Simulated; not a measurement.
Reactions of CH6NOSb, SMILES `NC[O][SbH2]`.

Isolated molecules relaxed with PBE0-D4/def2-TZVP; ΔE leaves out vibrations. CBS: MP2 limit from def2 TZ/QZ plus the TZ coupled-cluster correction, frozen cores. This one scheme is used for every species, atoms too. DFT in def2-TZVPP. B3LYP here is the variant with VWN-RPA as its local correlation; programs differ in this. No spin–orbit coupling; open shells (•) take unrestricted orbitals. Spin–orbit coupling would lower the free atoms: a little for C, O. def2 core potentials past Kr. For Sb outer-core shells are correlated without core-valence functions, so the limit isn't a true one: a few kJ/mol of doubt a bond, and 10 to 20 or more in all where bonds break to atoms. One conformer a species, not always the lowest.

```tsv
reaction	CCSD(T)/CBS(def2) (kcal/mol)
`NC[O][SbH2]` + `CCC(C)N` → `C[CH](N)[SbH2]` + `CCOCN`	16.7
`NC[O][SbH2]` → `C[O][SbH][NH2]`	?
`NC[O][SbH2]` + `CBS` → `[SH][SbH2]` + `CBOCN`	?
`NC[O][SbH2]` + SiH₄ → `[SiH3]C[O][SbH2]` + NH₃	-3.7
`NC[O][SbH2]` + CH₃SH → `CSCN` + `[OH][SbH2]`	-5.0
`NC[O][SbH2]` → `[CH3][Sb]([NH2])[OH]`	-33.7
`NC[O][SbH2]` + `C=N` → `C=NC[O][SbH2]` + NH₃	-3.4
`NC[O][SbH2]` + H₂S → `NCS` + `[OH][SbH2]`	0.5
`NC[O][SbH2]` + `COCC=O` → `CO[CH2][SbH2]` + `NCOC=O`	-5.1
`NC[O][SbH2]` → C• + 6 H• + N• + O• + Sb•	?
```

(1) Fill in the missing values. (Best estimate.)

Largest T1 diagnostic: 0.015, for `NCOC=O`.

Results:

(1) The program gave: `NC[O][SbH2]` → `C[O][SbH][NH2]`: -11.1 kcal/mol; `NC[O][SbH2]` + `CBS` → `[SH][SbH2]` + `CBOCN`: -20.0 kcal/mol; `NC[O][SbH2]` → C• + 6 H• + N• + O• + Sb•: +772.5 kcal/mol.

Wall-clock times of runs on species here (3 to 16 atoms): PBE0-D4/def2-TZVPP single point (22 runs), 0.25 to 4 s each; PBE0-D4/def2-TZVP relaxation (22 runs), 0.6 s to 2.2 min each; PBE0-D4/def2-TZVP vibrational analysis (16 runs), 2.9 s to 4 min each; CCSD(T)/def2-TZVPP single point (22 runs), 0.3 s to 11 min each. They ran on 2 to 4 threads of various AMD EPYC, Arm Neoverse and Intel Xeon processors (where recorded). Some hosts were shared, and the program was a development build.
